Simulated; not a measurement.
## Ligand exchange: CH5GaO2 + C2H7AlO2 → CH5GaO3 + C2H7AlO

Species: CH5GaO2 `C[O][GaH][OH]`, singlet; C2H7AlO2 `C[CH2][Al]([OH])[OH]`, singlet; CH5GaO3 `C[O][Ga]([OH])[OH]`, singlet; C2H7AlO `C[CH2][AlH][OH]`, singlet. The partners trade H for OH: Ga–H and Al–OH bonds give way to Ga–OH and Al–H.

Shapes, held fixed at every level: PBE0-D4/def2-TZVP. Flexible molecules stand in one conformer, not always the lowest. Programs: an electronic-structure code. The zero-point and thermal change to 298 K, harmonic and unscaled (PBE0-D4/def2-TZVP), is -1.4 kJ/mol.

| level | kind | ΔH(298 K) (kJ/mol) | less CCSD(T)/def2-TZVPP | core time (sum over the molecules) |
| --- | --- | --- | --- | --- |
| HF/def2-TZVPP | Hartree–Fock | +95.8 | +0.4 | – |
| B3LYP-D4/def2-TZVPP | global hybrid | +102.4 | +7.0 | 54 s |
| BHLYP-D4/def2-TZVPP | global hybrid | +102.6 | +7.2 | 37 s |
| PBE0-D4/def2-TZVPP | global hybrid | +98.7 | +3.3 | 35 s |
| wB97M-V/def2-TZVPP | range-separated hybrid | +102.2 | +6.8 | 2.2 min |
| CCSD(T)/def2-SVP | coupled cluster or CI | +88.4 | -7.0 | 84 s |
| CCSD/def2-TZVPP | coupled cluster or CI | +96.2 | +0.8 | – |
| CCSD(T)/def2-TZVPP | coupled cluster or CI | +95.4 | 0.0 | 29 min |

The highest level, CCSD(T)/def2-TZVPP, gives ΔH(298 K) = +95.4 kJ/mol; the levels span +88.4 to +102.6. The column of differences is taken from that level and isn't an error. No measured value is set beside it here. Relativity is left out for Ga. Outer-core shells of Ga are correlated, in sets that cover them unevenly. Core time is wall time times threads, on shared x86 and Arm servers, and rough.

Run times: 28 timed runs behind this (inputs of 9 to 12 atoms) took 2.2 s to 4.1 min of wall time each (median 6.5 s), on 2 to 4 threads of AMD EPYC 7R13 or Arm Neoverse V1 (where recorded), plus one NVIDIA H100 GPU for 2 of the runs. Some hosts and some GPUs were shared, so the times are rough. The program was a development build.
